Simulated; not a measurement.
Question: The table gives one normalised radial function P(r) = r R(r) (large component) of Cf74+ in [Ar] 3d6 (r in bohr). All-electron calculation, Dirac Kohn-Sham, relativistic LDA (MacDonald-Vosko exchange, VWN5 correlation), spin-unpolarised, spherical densities, finite nucleus; open shells fill j = l - 1/2 first; Fermi nuclear charge, rms radius 5.84 fm (estimated from 0.836 A^(1/3) + 0.57 fm). Program: a radial shooting solver on a logarithmic mesh with Libxc functionals.

r	P
0.0008769	0.0121
0.0009808	0.0149
0.001088	0.0180
0.001217	0.0220
0.001351	0.0266
0.001511	0.0325
0.001676	0.0391
0.001875	0.0477
0.002081	0.0574
0.002327	0.0699
0.002582	0.0838
0.002888	0.1017
0.003205	0.1216
0.003585	0.1471
0.003977	0.1751
0.004449	0.2108
0.004936	0.2498
0.005477	0.2952
0.006127	0.3522
0.006798	0.4134
0.007604	0.4891
0.008437	0.5693
0.009437	0.6666
0.01047	0.7674
0.01171	0.8868
0.013	1.0068
0.01454	1.1439
0.01613	1.2755
0.01804	1.4173
0.02002	1.5432
0.02239	1.6643
0.02484	1.7541
0.02779	1.8144
0.03083	1.8243
0.03449	1.7713
0.03827	1.6504
0.0428	1.4316
0.0475	1.1393
0.0527	0.7603
0.05895	0.2626
0.06541	-0.2664
0.07316	-0.8787
0.08118	-1.4503
0.0908	-2.0213
0.1007	-2.4641
0.1127	-2.8005
0.125	-2.9516
0.1399	-2.9261
0.1552	-2.7364
0.1736	-2.3869
0.1926	-1.9750
0.2154	-1.4992
0.239	-1.0803
0.2674	-0.6977
0.2967	-0.4268
0.3318	-0.2271
0.3682	-0.1140
0.4118	-0.0479
0.457	-0.0189

Which n and l does it have? It may be an empty orbital.

Answer: n = 3, l = 1: the number of nodes gives n - l - 1 = 1, the rise at small r points to l (this Dirac orbital starts outside the nucleus as r^gamma with gamma = sqrt((l + 1)^2 - (Z/c)^2) = 1.87; the j = 3/2 orbital of l + 1 starts with the same power, but with a smaller coefficient, and then steepens), and the extent must fit the shell. The curve is that of 3p3/2; the two j differ most near the nucleus, where j = l - 1/2 has the larger amplitude, and in heavy atoms j = l - 1/2 is also the more compact. 3p3/2: eigenvalue -10113.2 eV, 1 radial node at r = 0.0622 bohr, <r> = 0.138 bohr, 90 % of the charge inside 0.206 bohr.

Run time: the run behind this needed 0.07 s of wall time on one thread (processor not recorded).
